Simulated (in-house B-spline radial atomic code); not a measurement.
## Removing one electron from Og⁹⁰⁺

Closed shell [Ar] 3d10. Computed with a B-spline radial code for spherical atoms: Koopmans values of Dirac-Hartree-Fock plus a diagonal self-energy, in second order or with its direct term screened (direct RPA, with the hole-particle interaction, or full time-dependent Hartree-Fock), linearised in energy; no-pair Dirac-Coulomb Hamiltonian, finite nucleus. Shifts add to the Koopmans value (the ΔSCF shift is orbital relaxation alone); the final value takes TDHF screening with Breit and QED.

The configuration is carried over from the isoelectronic series.

Command:
```bash
python run_mb.py task.json out
```
Settings (nuclear radius in fm, box in bohr, cutoff in hartree):
```
basis_form          2
Z                   118
core_configuration  [Ar] 3d10
rms_radius          6.13519
mass_number         295
speed_of_light      137.036
box_radius          1.695
lmax                7
intervals           54
virtual_cutoff      55696.0
```

Time taken, with all properties: 23 s on 1 thread of Arm Neoverse V1, with other jobs on the host.

Energies in eV:

```tsv
subshell	Koopmans	ΔSCF shift	second order	direct RPA	hole-particle	TDHF	Breit + QED	final
3d5/2	13993.37	-3.722	?	?	?	?	?	?
3d3/2	14609.42	-4.669	-2.809	-2.307	-2.473	-2.499	-26.750	14580.17
3p3/2	15347.71	-3.022	-4.296	-3.747	-3.940	-3.964	-33.894	15309.85
```

Problem. What does the self-energy do to 3d5/2?

Solution. It shifts the removal energy by -2.005 eV in second order, -1.619 with direct RPA, -1.755 with the hole-particle term and -1.774 with TDHF screening (quasi-particle weight 0.999); Breit and QED add -19.338 eV. The final value is 13972.26 eV.
